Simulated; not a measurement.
C₅H₇F₃O₅Ti (`CC1=CC(C(F)(F)F)=[O+][Ti-]([OH])([OH])([OH])[O]1`), relaxed with RKS PBE-D4/def2-SVP in the Gaussian-basis code of the program from a rough embedded geometry. The force threshold is 0.03 eV/Å; the program also tests the step.

The species carries charge 0 and has multiplicity 1.

Start:

```xyz
21

C    -2.685   -0.706    1.041
C    -1.342   -0.310    0.560
C    -1.169   -0.063   -0.732
C     0.105    0.327   -1.388
C    -0.061    0.527   -2.922
F    -0.957    1.560   -3.144
F    -0.538   -0.652   -3.419
F     1.214    0.728   -3.431
O     1.173    0.514   -0.929
Ti    1.571    0.188    1.389
O     1.972   -2.190    1.972
O     3.547    0.251    0.965
O     1.544    1.743    2.778
O    -0.431   -0.257    1.574
H    -3.471   -0.384    0.240
H    -2.803   -1.757    1.065
H    -3.037   -0.221    1.926
H    -2.076   -0.127   -1.337
H     1.561   -2.462    1.106
H     4.124    0.701    0.307
H     1.757    2.591    2.380
```

```tsv
step	energy (eV)	largest force (eV/Å)	largest move (Å)
1	-46750.7961	7.489	0.000
2	-46753.4000	2.925	0.195
3	-46754.8842	1.309	0.200
4	-46755.5177	1.271	0.191
5	-46755.7658	0.920	0.194
6	-46755.8683	0.855	0.198
7	-46755.9446	0.244	0.200
8	-46755.9770	0.357	0.200
9	-46755.9870	0.710	0.196
10	-46756.0058	0.316	0.179
11	-46756.0200	0.184	0.066
14	-46756.0474	0.109	0.097
17	-46756.0794	0.352	0.200
20	-46756.1006	0.144	0.100
23	-46756.1062	0.093	0.037
26	-46756.1109	0.139	0.061
29	-46756.1184	0.262	0.052
32	-46756.1341	0.163	0.098
35	-46756.1414	0.104	0.072
38	-46756.1465	0.143	0.016
41 (rejected)	-46756.1411	0.530	0.196
44	-46756.1508	0.028	0.066
47	-46756.1518	0.091	0.073
49	-46756.1523	0.020	0.009
```

End:

```xyz
21

C    -2.813   -0.771    1.015
C    -1.464   -0.392    0.466
C    -1.292   -0.090   -0.909
C    -0.030    0.269   -1.391
C     0.143    0.619   -2.882
F     0.519    1.909   -3.012
F    -0.995    0.443   -3.589
F     1.102   -0.152   -3.433
O     1.052    0.359   -0.722
Ti    1.491    0.032    1.324
O     1.867   -1.576    2.064
O     3.129    0.452    0.675
O     1.303    1.320    2.581
O    -0.497   -0.360    1.296
H    -3.600   -0.791    0.240
H    -2.741   -1.766    1.501
H    -3.094   -0.052    1.812
H    -2.145   -0.131   -1.597
H     2.786   -1.899    2.057
H     3.225    0.665   -0.272
H     2.054    1.911    2.775
```

Hardware: 11 threads of an AMD EPYC 7R13 on a shared host and a whole NVIDIA H100 80 GB. Wall time 48 s, peak host memory 0.94 GiB.
